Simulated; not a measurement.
`[AlH2][CH2][SiH3]` + `[SiH3][AlH][SH]` → `[AlH2][S][AlH][SiH3]` + `C[SiH3]` at 600 K and 1 bar (ligand exchange at the Al–C bond).

Isolated molecules relaxed with PBE0-D4/def2-TZVP; ΔE leaves out vibrations. CBS: MP2 limit from def2 TZ/QZ plus the TZ coupled-cluster correction, frozen cores. This one scheme is used for every species. One conformer a species, not always the lowest. Close contacts that the SMILES don't draw, and that count in the energies: H···Al 2.01 Å in `[AlH2][S][AlH][SiH3]`.

| species | CCSD(T)/CBS energy (Eh) | H − E (kJ/mol) | S (J/(mol·K)) |
| --- | --- | --- | --- |
| `[AlH2][CH2][SiH3]` | -573.34237 | 226.7 | 417.6 |
| `[SiH3][AlH][SH]` | -931.90162 | 162.7 | 423.0 |
| `[AlH2][S][AlH][SiH3]` | -1174.55075 | 197.1 | 474.3 |
| `C[SiH3]` | -330.73916 | 199.7 | 315.0 |

H − E and S are ideal-gas, rigid-rotor, harmonic terms from PBE0-D4/def2-TZVP, for one conformer and one mirror image of each species. 1 Eh = 2625.50 kJ/mol, R = 8.31446 J/(mol·K).

Task: By hand: ΔE, ΔH, ΔS and ΔG.

Result: ΔE = (-1174.55075) + (-330.73916) − (-573.34237) − (-931.90162) = -0.04592 Eh = -120.6 kJ/mol. Δ(H − E) = 197.1 + 199.7 − 226.7 − 162.7 = 7.4, so ΔH = -113.2 kJ/mol. ΔS = 474.3 + 315.0 − 417.6 − 423.0 = -51.3 J/(mol·K). ΔG = -113.2 − 600 × (-51.3)/1000 = -82.4 kJ/mol.

Task: By hand: the equilibrium constant, and the temperature at which ΔG would vanish if ΔH and ΔS stayed fixed.

Result: log₁₀ K = −ΔG/(RT ln 10) = 7.2. ΔG = 0 at ΔH/ΔS = 2207 K.

ΔH outweighs TΔS. A doubt of 5 kJ/mol in ΔE shifts log₁₀ K by 0.4 here. Other conformers and mirror images would add mixing entropy, several J/(mol·K) or more a flexible species. Modes under 60 cm⁻¹, often nearly free rotors, make the harmonic entropy too high. These are equilibria of isolated gas molecules and say nothing of rates. Largest T1 diagnostic: 0.013 (customary marks: 0.02 for closed shells, 0.045 for open ones).

Wall times of runs on species here (8 to 10 atoms): PBE0-D4/def2-TZVP relaxation (4 runs), 2.9 s to 2.3 min each; PBE0-D4/def2-TZVP vibrational analysis (4 runs), 18 s to 4.4 min each. They ran on 2 to 4 threads of various Arm Neoverse and Intel Xeon processors. The hosts were shared with other jobs. The program was a development build.
